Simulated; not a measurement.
Results of a calculation; reference values are marked as such.
These are the eigenvalues of the occupied orbitals of an atom or ion with whole-number occupations (hartree). Code: a radial shooting solver on a logarithmic mesh with Libxc functionals. Model: Dirac Kohn-Sham, PBE, spin-unpolarised, spherical densities, point nucleus.

| orbital | eigenvalue |
|---|---|
| 1s1/2 | -5240.360 |
| 2s1/2 | -1011.916 |
| 2p1/2 | -977.6664 |
| 2p3/2 | -762.4492 |
| 3s1/2 | -262.7744 |
| 3p1/2 | -247.3356 |
| 3p3/2 | -196.6586 |
| 3d3/2 | -173.3063 |
| 3d5/2 | -163.5908 |
| 4s1/2 | -70.84972 |
| 4p1/2 | -63.75174 |
| 4p3/2 | -49.99403 |
| 4d3/2 | -39.05420 |
| 4d5/2 | -36.61724 |
| 4f5/2 | -22.20222 |
| 4f7/2 | -21.52540 |
| 5s1/2 | -17.10457 |
| 5p1/2 | -14.18939 |
| 5p3/2 | -10.62657 |
| 5d3/2 | -6.42497 |
| 5d5/2 | -5.89829 |
| 6s1/2 | -3.26773 |
| 6p1/2 | -2.39021 |
| 6p3/2 | -1.81378 |
| 5f5/2 | -1.30540 |
| 5f7/2 | -1.22904 |

Which element is it, and in what charge state? The configuration may be excited. Open shells, if any, fill j = l - 1/2 first.

Answer. Z = 100, fermium, charge +3: Fm3+ in [Rn] 5f11. The list shows which subshells hold electrons but not how many an open one holds; the 1s level, -5240.4 hartree, gives Z - s = 102.4 by -(Z - s)^2/2, which with screening and relativity narrows Z to a few neighbours, and the depths of the outer levels then fix element, charge and occupations together.

Run time: the calculation behind this needed 0.24 s of wall time on one thread (processor not recorded).
